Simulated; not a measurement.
Born–Oppenheimer molecular dynamics of CH$_{5}$BO$_{2}$Si (10 atoms, charge 0, multiplicity 1). It starts from a relaxed structure.

These are results of an electronic-structure code, RKS BLYP/STO-3G, not measurements.

```json
{
  "ensemble": "NVT, Nosé–Hoover chain",
  "time step": "0.5 fs",
  "steps asked": "400",
  "set temperature": "1000 K",
  "thermostat": "time constant 100 fs, chain length 5",
  "seed": "671470"
}
```

Frames 5 fs apart, positions in Å, forces in eV/Å.

Velocities at 30 fs (Å/ps):

```
O -2.12 5.76 4.65
C 5.59 -3.39 -3.76
B -3.07 -3.78 -4.66
O 0.15 -1.69 2.73
Si 3.24 1.14 0.59
H -13.28 12.04 -16.56
H -59.28 -14.09 1.93
H -6.51 -7.30 0.05
H -8.60 -6.25 -26.41
H -4.99 0.12 2.01
```

```xyz
10
Properties=species:S:1:pos:R:3:forces:R:3 time_fs=30 energy_less_start_eV=0.647 T=397
O -2.558 1.839 0.642 1.09 0.43 -0.02
C -1.266 1.779 0.715 -1.09 -0.39 0.77
B -0.217 0.653 0.473 1.74 -2.59 -1.65
O -0.362 -0.514 -0.258 0.19 0.59 0.10
Si 0.911 -1.618 -0.892 0.46 1.07 1.01
H -0.565 2.527 1.215 -1.19 1.38 0.04
H 0.837 1.001 0.923 0.02 -0.50 -0.09
H 0.952 -1.395 -2.359 -0.12 -0.19 0.62
H 0.517 -2.993 -0.515 0.03 0.50 -0.24
H 2.263 -1.283 -0.279 -1.13 -0.31 -0.55
10
Properties=species:S:1:pos:R:3:forces:R:3 time_fs=35 energy_less_start_eV=0.457 T=587
O -2.558 1.869 0.665 1.13 -0.63 -0.27
C -1.258 1.763 0.702 -2.49 1.70 0.57
B -0.229 0.608 0.432 1.25 0.24 0.76
O -0.361 -0.522 -0.247 0.03 -1.47 -1.53
Si 0.926 -1.609 -0.885 -2.24 0.52 0.37
H -0.726 2.706 1.131 0.05 -0.53 -0.35
H 0.743 0.925 1.002 0.95 -0.28 0.02
H 0.914 -1.436 -2.312 0.11 0.32 -0.44
H 0.483 -2.970 -0.657 0.01 -0.09 0.33
H 2.172 -1.305 -0.303 1.20 0.22 0.54
10
Properties=species:S:1:pos:R:3:forces:R:3 time_fs=40 energy_less_start_eV=0.612 T=446
O -2.546 1.890 0.684 -2.41 -1.31 -0.34
C -1.293 1.776 0.700 0.89 1.28 -0.16
B -0.214 0.565 0.406 2.17 2.24 3.14
O -0.359 -0.550 -0.258 -0.34 -1.73 -1.85
Si 0.927 -1.594 -0.875 -0.36 0.28 -0.04
H -0.863 2.809 0.985 1.48 -0.60 -0.02
H 0.845 0.791 1.066 -1.20 -0.23 -1.15
H 0.901 -1.411 -2.325 0.25 0.37 0.14
H 0.453 -2.957 -0.730 0.09 -0.15 0.50
H 2.246 -1.302 -0.255 -0.57 -0.16 -0.23
10
Properties=species:S:1:pos:R:3:forces:R:3 time_fs=45 energy_less_start_eV=0.498 T=568
O -2.563 1.894 0.699 -1.55 -0.48 0.04
C -1.312 1.812 0.694 2.85 -0.54 -0.66
B -0.165 0.559 0.434 -2.96 -1.30 -0.97
O -0.362 -0.599 -0.292 -0.96 2.04 0.56
Si 0.923 -1.578 -0.865 0.48 -0.90 -0.66
H -0.710 2.787 0.826 -0.01 0.00 0.16
H 0.818 0.631 0.956 2.20 0.92 1.18
H 0.945 -1.307 -2.315 0.23 -0.02 0.41
H 0.449 -2.965 -0.694 0.32 0.38 0.12
H 2.245 -1.323 -0.234 -0.59 -0.09 -0.20
10
Properties=species:S:1:pos:R:3:forces:R:3 time_fs=50 energy_less_start_eV=0.796 T=292
O -2.600 1.890 0.714 3.19 0.11 0.02
C -1.284 1.840 0.676 -0.18 -1.45 -0.56
B -0.153 0.533 0.458 0.54 -1.16 -0.03
O -0.379 -0.621 -0.320 -0.95 3.23 1.81
Si 0.921 -1.569 -0.861 -0.16 -0.66 -0.59
H -0.553 2.757 0.705 -1.35 0.08 0.20
H 1.030 0.643 0.974 -2.19 0.26 -0.79
H 1.042 -1.200 -2.243 0.09 -0.18 -0.62
H 0.504 -2.922 -0.626 -0.11 -0.57 -0.17
H 2.161 -1.354 -0.230 1.11 0.33 0.74
10
Properties=species:S:1:pos:R:3:forces:R:3 time_fs=55 energy_less_start_eV=0.623 T=468
O -2.594 1.887 0.729 3.95 -0.14 -0.20
C -1.258 1.836 0.648 -2.66 -2.39 -0.11
B -0.144 0.485 0.477 -2.85 0.99 -1.16
O -0.410 -0.599 -0.324 -0.21 1.30 0.98
Si 0.921 -1.565 -0.860 1.86 -0.35 0.27
H -0.647 2.778 0.626 0.01 0.73 0.11
H 0.895 0.727 0.878 1.41 0.15 0.70
H 1.156 -1.143 -2.260 -0.26 -0.51 0.38
H 0.549 -2.963 -0.600 -0.06 0.27 -0.46
H 2.223 -1.329 -0.114 -1.19 -0.03 -0.51
10
Properties=species:S:1:pos:R:3:forces:R:3 time_fs=60 energy_less_start_eV=0.509 T=595
O -2.534 1.881 0.742 -0.67 -0.84 0.07
C -1.275 1.794 0.616 0.74 0.66 -0.01
B -0.180 0.461 0.478 0.43 4.06 0.89
O -0.445 -0.558 -0.314 0.39 -1.75 -0.99
Si 0.933 -1.564 -0.858 -0.73 -0.08 0.25
H -0.775 2.881 0.573 0.47 -1.43 -0.04
H 0.924 0.827 0.877 -0.79 -0.85 -0.13
H 1.219 -1.191 -2.230 -0.18 -0.09 -0.21
H 0.575 -2.968 -0.673 -0.16 0.14 -0.23
H 2.095 -1.297 -0.067 0.49 0.19 0.41
10
Properties=species:S:1:pos:R:3:forces:R:3 time_fs=65 energy_less_start_eV=0.463 T=656
O -2.485 1.863 0.757 -4.84 -0.60 0.62
C -1.277 1.756 0.583 3.28 -0.33 -0.05
B -0.220 0.512 0.490 0.71 0.90 -0.40
O -0.475 -0.537 -0.316 0.84 -1.13 -0.68
Si 0.941 -1.562 -0.854 -1.00 0.94 0.73
H -0.772 2.750 0.506 1.43 0.73 -0.29
H 0.884 0.777 0.893 -0.43 -0.27 0.13
H 1.242 -1.263 -2.237 0.02 0.28 -0.17
H 0.564 -2.951 -0.799 -0.19 -0.35 0.22
H 2.034 -1.230 0.048 0.19 -0.17 -0.11
10
Properties=species:S:1:pos:R:3:forces:R:3 time_fs=70 energy_less_start_eV=0.654 T=494
O -2.493 1.836 0.779 0.95 0.05 -0.31
C -1.226 1.721 0.550 -1.41 2.78 0.58
B -0.249 0.581 0.491 1.20 -4.27 -1.76
O -0.492 -0.533 -0.328 0.99 0.39 0.01
Si 0.941 -1.555 -0.844 -0.71 0.53 0.59
H -0.527 2.678 0.386 -1.19 -0.29 0.09
H 0.807 0.667 0.971 0.54 0.44 0.53
H 1.263 -1.276 -2.266 -0.03 0.29 0.70
H 0.516 -2.978 -0.878 0.16 0.61 0.44
H 2.025 -1.200 0.141 -0.50 -0.55 -0.88
10
Properties=species:S:1:pos:R:3:forces:R:3 time_fs=75 energy_less_start_eV=0.707 T=458
O -2.493 1.810 0.798 2.79 0.44 -0.65
C -1.198 1.733 0.527 -3.39 1.23 0.60
B -0.251 0.566 0.460 2.76 -3.24 0.68
O -0.495 -0.525 -0.342 1.15 -0.09 -0.43
Si 0.932 -1.542 -0.829 -2.29 0.59 0.01
H -0.489 2.603 0.276 -1.00 1.01 0.14
H 0.812 0.649 1.131 -1.30 0.06 -0.98
H 1.285 -1.214 -2.179 0.19 0.40 -0.46
H 0.491 -2.909 -0.861 -0.14 -0.47 0.25
H 1.959 -1.278 0.089 1.23 0.06 0.85
10
Properties=species:S:1:pos:R:3:forces:R:3 time_fs=80 energy_less_start_eV=0.412 T=771
O -2.458 1.788 0.809 -0.79 0.23 0.30
C -1.228 1.768 0.514 0.76 -0.57 -0.78
B -0.206 0.487 0.437 -2.27 2.40 0.72
O -0.482 -0.520 -0.363 0.74 -1.63 -1.47
Si 0.908 -1.524 -0.812 0.72 -0.19 0.51
H -0.678 2.733 0.194 -0.20 0.18 0.23
H 0.643 0.646 1.154 2.17 -0.24 1.00
H 1.335 -1.072 -2.146 -0.24 -0.20 0.27
H 0.445 -2.907 -0.787 0.01 0.07 -0.18
H 2.068 -1.368 0.138 -0.90 -0.04 -0.60
10
Properties=species:S:1:pos:R:3:forces:R:3 time_fs=85 energy_less_start_eV=0.688 T=530
O -2.433 1.769 0.825 -3.43 -0.74 1.21
C -1.247 1.798 0.486 3.00 0.74 -1.38
B -0.188 0.452 0.440 0.09 3.46 2.18
O -0.457 -0.536 -0.404 -0.32 0.05 -0.09
Si 0.888 -1.508 -0.791 1.16 -1.76 -0.61
H -0.901 2.905 0.159 0.77 -1.39 0.18
H 0.765 0.570 1.252 -1.02 -0.57 -1.27
H 1.340 -0.968 -2.078 -0.19 -0.45 0.01
H 0.398 -2.898 -0.751 0.13 0.40 -0.44
H 2.038 -1.458 0.103 -0.18 0.25 0.21
```

Of the whole run (200 fs, mean temperature of the second half 745 K): The conserved energy stayed within 0.68 meV per atom of its start (net change 0.43 meV per atom), so the integration is sound. The mean temperature of the second half is 25 % below the set value. A run of 0.2 ps of so small a system gives no equilibrium averages. Limits of this set-up: minimal basis.

Run time: 7.3 min on 1 thread of Arm Neoverse V2, with other jobs on the host, peak memory 0.076 GiB.
